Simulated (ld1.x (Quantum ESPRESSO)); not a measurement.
**BP86 RRKJ dataset for promethium, scalar-relativistic all-electron reference.**

ld1.x (Quantum ESPRESSO) 7.5 input, shortened:

```
&input
   title='Pm', zed=61., rel=1, dft='BP', iswitch=3,
   config='[Xe] 4f5 5d0 6s1.5 6p0'
 /
 &inputp
   pseudotype=2, tm=.false., rho0=0.005, lloc=1,
   nlcc=.true.
 /
4
5S  1  0   2.00   0.00  1.70  1.70  0.0
5D  3  2   0.00   0.00  2.85  2.85  0.0
4F  4  3   5.00   0.00  1.10  1.10  0.0
5P  2  1   6.00   0.00  1.95  1.95  0.0
 &test
   configts(1)='4f5 5s2 5p6 5d0 6s1.5 6p0'
 /
```

Occupied shells without a wave of their own: 6s. They enter only through the test configuration that unscreens the potential, and ld1.x also counts them in the model core charge.

All-electron outer shells of the reference configuration (BP86, scalar-relativistic, ld1.x):

```tsv
shell	level (eV)	outermost node (bohr)	outermost maximum (bohr)
4p	-239.65	0.31	0.58
4d	-125.71	0.29	0.60
5s	-44.88	0.70	1.29
5p	-25.66	0.75	1.46
6s	-6.02	1.73	3.58
4f	-5.14	–	0.64
5d	-4.56	0.86	2.17
6p	-3.28	2.08	4.66
```

Q: Is a potential produced?

A: No. ld1.x (Quantum ESPRESSO) 7.5 stopped with "run_pseudo: Errors in PS-KS equation": the pseudo-atom solver did not find the valence states with the expected number of nodes, which is the usual sign of a ghost state. Before that it printed "Warning: n=2, l=0 expected 1 nodes, found 2".

Time and hardware: the run behind this lasted 0.6 s of wall time on one thread (processor not recorded).
